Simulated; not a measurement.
Reaction (substitution at a C–N bond): `[GeH3][CH2]N1C=C1` + NH₃ → `N[CH2][GeH3]` + `C1=CN1`

Gas-phase electronic energies from the program, PBE0-D4/def2-TZVP geometries. CCSD(T)/CBS is the MP2 limit (def2-TZVPP, def2-QZVPP) plus CCSD(T) − MP2 in def2-TZVPP, frozen cores. This one scheme is used for every species. Functionals use def2-TZVPP. B3LYP here is the variant with VWN-RPA as its local correlation; programs differ in this. For Ge outer-core shells are correlated without core-valence functions, which leaves a few kJ/mol of doubt a bond. Scalar relativity is left out up to krypton. Each species was taken in one conformer, which may not be the lowest.

CCSD(T)/CBS gives +7.3 kcal/mol.

Q: Another level gave +7.5 kcal/mol. Which?
A. ωB97M-V/def2-TZVPP
B. B3LYP/def2-TZVPP
C. SCS-MP2/def2-TZVPP
D. MP2/def2-TZVPP

A: C. SCS-MP2/def2-TZVPP 7.5, B3LYP 5.2, ωB97M-V 6.2, MP2/def2-TZVPP 8.7 kcal/mol.

Largest T1 diagnostic among the species: 0.011.

In def2-TZVPP, CCSD(T) changes the Hartree–Fock value by +2.9 kcal/mol (the triples alone add +0.7 kcal/mol) and MP2 changes it by +4.4 kcal/mol. The D4 term adds +1.5 kcal/mol with B3LYP and +0.9 kcal/mol with PBE0; it sums over pairs of atoms, weighted by their polarisabilities, and B3LYP, whose exchange is more repulsive, gets the larger term.

CCSD(T)/CBS has its own doubt, a few kJ/mol and more with outer-core shells, so smaller differences from it don't rank the levels.

Wall-clock times of runs on species here (4 to 12 atoms): PBE0-D4/def2-TZVPP single point (4 runs), 0.46 to 3.8 s each; wB97M-V/def2-TZVPP single point (4 runs), 1.9 to 13 s each; MP2/def2-QZVPP single point (3 runs), 4.4 to 36 s each; CCSD(T)/def2-TZVPP single point (4 runs), 1.6 s to 3.2 min each. They ran on 2 to 4 threads of various AMD EPYC, Arm Neoverse and Intel Xeon processors. The hosts were shared, so the times are rough. The program was a development build.
